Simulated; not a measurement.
Reactions of `N[SiH2][SiH2]N`.

Computed with an electronic-structure code on PBE0-D4/def2-TZVP structures; ΔE is electronic, products minus reactants. CBS: MP2 limit from def2 TZ/QZ plus the TZ coupled-cluster correction, frozen cores. This one scheme is used for every species. DFT in def2-TZVPP. B3LYP here is the variant with VWN-RPA as its local correlation; programs differ in this. For Ge, Se outer-core shells are correlated without core-valence functions, which leaves a few kJ/mol of doubt a bond. Scalar relativity is left out up to krypton. One conformer a species, not always the lowest.

```tsv
reaction	B3LYP-D4 (kJ/mol)	r2SCAN-D4 (kJ/mol)	CCSD(T)/CBS(def2) (kJ/mol)
`N[SiH2][SiH2]N` + `[CH3][GeH]([Cl])[SeH]` → `N[SiH2][SiH2][SeH]` + `[CH3][GeH]([NH2])[Cl]`	19	15	14
`N[SiH2][SiH2]N` + H–F → `N[SiH2]F` + `N[SiH3]`	-166	-165	-165
`N[SiH2][SiH2]N` + `N[Si](O)(F)F` → `N[SiH2]O[Si](N)(F)F` + `N[SiH3]`	-140	-133	-139
`N[SiH2][SiH2]N` + `C=N[SiH2]NC` → `CN[SiH2][SiH2]N` + `C=N[SiH2]N`	1	1	1
`N[SiH2][SiH2]N` + `C=C[Si](N)(Cl)OC` → `CO[SiH2][SiH2]N` + `C=C[Si](N)(N)Cl`	1	1	1
`N[SiH2][SiH2]N` + `CCCOCF` → `C[SiH](N)[SiH2]N` + `CCOCF`	-49	-52	-48
`N[SiH2][SiH2]N` + `C[SiH2]O` → `C[SiH2]O[SiH2]N` + `N[SiH3]`	-139	-135	-140
`N[SiH2][SiH2]N` + `C=COCO` → `C=C[SiH2]N` + `N[SiH2]OCO`	-168	-163	-179
`N[SiH2][SiH2]N` + `N[SiH](O)S` → `N[SiH2]S[SiH](N)O` + `N[SiH3]`	-98	-100	-99
`N[SiH2][SiH2]N` + `[SiH3][GeH2][SH]` → `N[SiH2][GeH2][SH]` + `N[SiH2][SiH3]`	-2	-3	-2
```

Largest T1 diagnostic: 0.012, for `C=COCO`.

Wall-clock times of runs on species here (2 to 15 atoms): PBE0-D4/def2-TZVPP single point (28 runs), 0.15 to 15 s each on 2 to 4 threads, plus one NVIDIA H100 GPU for 7 of the runs; PBE0-D4/def2-TZVP vibrational analysis (14 runs), 1.2 s to 5.3 min each on 2 to 4 threads. They ran on various AMD EPYC, Arm Neoverse and Intel Xeon processors (where recorded). Some hosts and some GPUs were shared, so the times are rough. The program was a development build.
